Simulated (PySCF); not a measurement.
C2H5FO2Si, SMILES FC1([SiH3])OCO1. Geometry optimised at B3LYP-D3(BJ)/def2-SVP. This is a generated structure with no PubChem entry under its InChIKey; it may be hypothetical.

Computed equilibrium geometry at B3LYP-D3(BJ)/def2-SVP (PySCF confirms it by a frequency run) as a Z-matrix, and its point group:
point group Cs.
```
C
F 1 1.3689
O 1 1.4086 2 110.88
O 1 1.4086 2 110.88 3 102.07
C 4 1.4232 1 87.44 2 -114.14
H 5 1.1046 4 112.74 1 -115.34
H 5 1.1058 6 110.96 4 128.78
Si 1 1.9283 2 109.60 3 -128.96
H 8 1.4869 1 108.70 2 60.33
H 8 1.4869 9 110.77 1 119.36
H 8 1.4877 9 110.61 10 123.02
```
